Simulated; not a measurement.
System: C2H4BO2, charge -1, multiplicity 1. It need not be the lowest isomer of its formula. Whether it binds its extra electron was not tested at this geometry. 
Structure (B3LYP-D3(BJ)/def2-TZVP minimum search):
```xyz
9

C      2.0791    -0.1806    -0.6480
C      0.7584    -0.0805    -0.6740
B     -0.4671     0.0401     0.1299
O     -1.0850     1.2733     0.4695
O     -1.2634    -1.0598     0.5475
H      2.6987    -0.1972     0.2721
H      2.7073    -0.2589    -1.5524
H     -0.5077     1.9715     0.1498
H     -0.8005    -1.8572     0.2777
```
Charge -1, spin multiplicity 1.

Total electronic energies in hartree. Valence correlation only, unless marked. Spin-orbit coupling is left out. Non-relativistic unless marked X2C. CBS(X,Y): correlation extrapolated as X^-3; Hartree-Fock from the larger set. The bracket is a focal-point correction in the basis named.

```csv
level,program,energy (Eh)
HF/cc-pVTZ,unnamed code,-252.59951
PBE-D3(BJ)/def2-TZVPD,unnamed code + dftd3,-253.78734
BLYP/def2-TZVPD,unnamed code,-254.01925
PBE0-D4/def2-TZVPD,unnamed code + dftd4,-253.79387
BHLYP/def2-TZVPD,unnamed code,[?]
r2SCANh/def2-TZVPD,unnamed code,-253.92965
HSE06-D3(BJ)/def2-TZVPD,unnamed code + dftd3,-253.77932
CAM-B3LYP-D4/def2-TZVPD,unnamed code + dftd4,-253.98321
LC-wPBE-D3(BJ)/def2-TZVPD,unnamed code + dftd3,-253.91561
B2PLYP-D3(BJ)/def2-TZVPD,unnamed code + dftd3,-253.89549
B2PLYP/def2-TZVPD,unnamed code,-253.89134
PBE-QIDH/def2-TZVPD,unnamed code,-253.74693
MP2/cc-pwCVTZ,unnamed code,-253.53038
RI-MP2/cc-pVTZ,unnamed code,-253.51217
SCS-MP2/6-31G*,unnamed code,-253.14604
SCS-MP2/aug-cc-pVQZ,unnamed code,-253.60504
CCSD/STO-3G,unnamed code,-249.30713
CCSD(T)/6-31G,unnamed code,-252.89863
CCSD(T)/cc-pVTZ,unnamed code,-253.57267
CCSD(T)/cc-pwCVTZ,unnamed code,-253.58935
X2C-CCSD(T)/cc-pVTZ-DK,unnamed code,-253.71221
"RI-MP2/CBS(aug-cc-pVTZ,aug-cc-pVQZ)+[CCSD(T)-MP2]/aug-cc-pVQZ",unnamed code,-253.7092
"CCSD(T)/CBS(aug-cc-pVTZ,aug-cc-pVQZ)",unnamed code,-253.7047
```

Fill in the missing entries.


- BHLYP/def2-TZVPD, energy (Eh): -253.94443
